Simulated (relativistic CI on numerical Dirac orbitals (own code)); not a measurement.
## One change at a time: Es LXXXIII

Base calculation: Dirac-Coulomb-Breit CI, orbitals from a KLI potential per configuration, a model potential for QED, unscaled Slater integrals.

CI space (outside the closed core [Ne]): 3s²3p⁵, 3s²3p⁴3d, 3s3p⁶, 3s3p⁵3d, 3s3p⁴3d², 3p⁶3d, 3s²3p³3d4p, 3s²3p⁴4s, 3s3p⁴3d4s, 3s²3p⁴4p, 3p⁶4s, 3s²3p⁴4d, 3p⁶4p, 3s²3p⁴4f, 3s3p⁵4s, 3s3p⁵4p, 3p⁵3d4p, 3s3p⁵4d, 3s3p⁵4f, 3s²3p⁴5s, 3s²3p³4s4p, 3s²3p⁴5p, 3s²3p⁴5d, 3s²3p⁴5f, 3s²3p⁴5g, 3s3p⁴4s², 3s3p⁵5s, 3s²3p⁴6s, 3s²3p³3d², 3s²3p²3d³, 3s3p³3d³, 3s²3p²3d²4s, 3s²3p²3d²4p, 3s²3p²3d²4d, 3p⁵3d², 3p⁴3d³, 3p⁴3d²4s, 3p⁴3d²4p, 3p⁴3d²4d, 3s²3p³3d4s, 3s3p³3d²4s, 3s²3p²3d4s², 3s²3p²3d4s4p, 3s²3p²3d4s4d, 3p⁵3d4s, 3p⁴3d4s², 3p⁴3d4s4p, 3p⁴3d4s4d, 3s²3p³4s², 3s3p³3d4s², 3s²3p²4s²4p, 3s²3p²4s²4d, 3s²3p³4p², 3s²3p²3d4p², 3s3p³3d4p², 3s²3p²4s4p², 3s²3p²4p³, 3s²3p²4p²4d. Double excitations out of closed p, d and f shells are left out; levels of such configurations are missing from the list, as are those of other unlisted configurations, and high levels can miss mixing partners. These lack a partner that the ground configuration has and come out too high: 3s²3p⁴4f, 3s3p⁵4p, 3s3p⁵4d, 3s3p⁵4f, 3s²3p⁴5s.

Variants: (1) P86 correlation estimate; (2) only the first 3 configurations. Shifts of the energy above 3s²3p⁵ ²P°3/2, in eV, for the lowest level and the first level of each name with at least 55 % of one term (blank where a level changes its place among those of its configuration and J or its character, or is not in the variant):

```
         Level     Base   Δ(1)   Δ(2)
 3s²3p⁵ ²P°3/2     0.00   0.00   0.00
3s²3p⁴3d ⁴F9/2   652.15  +0.47  -3.68
3s²3p⁴3d ²P1/2   666.85  +0.47  -2.44
3s²3p⁴3d ²D5/2   695.81  +0.47  -2.92
 3s²3p⁵ ²P°1/2  1491.77   0.00  +2.69
   3s3p⁶ ²S1/2  1798.94  +0.30  -0.23
3s²3p⁴3d ⁴D1/2  1822.77  +0.43  -1.01
```

At this charge energies of transitions that change n are usually good to better than 1 %, and those within a shell (Δn = 0) to a few per cent.

Ionisation energy from the two ground configurations alone: base 11741.7 eV. The NIST ASD value (theoretical) is 11740 eV.

LS names give the leading component of a level, which can be under half, so a name can repeat, a term be missing and a line seem to break the LS rules.

Time and hardware: 3 timed runs behind this took 0.06 to 12 s of wall time each, on one thread of Arm Neoverse V2. The hosts were shared, so the times are rough.
